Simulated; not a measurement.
## C3H9NaSi: structure from calculated spectroscopic constants

These gas-phase data were calculated for one isomer of C3H9NaSi at PBE-D3(BJ)/def2-SVP (harmonic, unscaled wavenumbers; equilibrium rotational constants with average atomic masses):

| Property | Result |
| --- | --- |
| rotational constants | 3.679, 1.747, 1.4 GHz |
| all wavenumbers above 1500 cm⁻¹ | 3050, 3037, 3015, 2971, 2955, 2953, 2913, 2062, 2045 |

Candidates:

(1) `C[Si](C)(C)[Na]`, a singlet
(2) `CCC[SiH2][Na]`, a singlet
(3) `CC[Si@H](C)[Na]`, a singlet

Which structure fits?

Candidate (2). The band at 2062 cm⁻¹ lies where the Si–H stretch is expected; (1) has no mode between 2000 and 2380 cm⁻¹. 2 modes lie between 2000 and 2380 cm⁻¹, one for each Si–H bond, while (3) has 1.

The same quantities for all candidates:

```tsv
	rotational constants (GHz)	wavenumbers above 1500 cm⁻¹	E above the lowest, PBE-D3(BJ)/def2-SVP (kcal/mol)
(1)	3.197, 1.773, 1.773	3061, 3061, 3061, 3039, 3038, 3038, 2943, 2943, 2943	0.0
(2)	3.679, 1.747, 1.4	3050, 3037, 3015, 2971, 2955, 2953, 2913, 2062, 2045	12.5
(3)	4.515, 1.545, 1.237	3062, 3051, 3047, 3024, 3003, 2957, 2956, 2947, 2021	8.1
```

Each candidate is one conformer. Programs: an electronic-structure code.

Time and hardware: 6 timed runs behind this (inputs of 14 atoms) took 20 s to 4.7 min of wall time each (median 2.6 min), on 2 threads of Intel Xeon at 2.5 GHz (Skylake/Cascade Lake). Launch command: `dft run input.yaml --threads 2 --pin off --max-ram 4350MiB --events-out events.jsonl --progress --plain --runs-dir runs`. The hosts were shared, and the program was a development build.
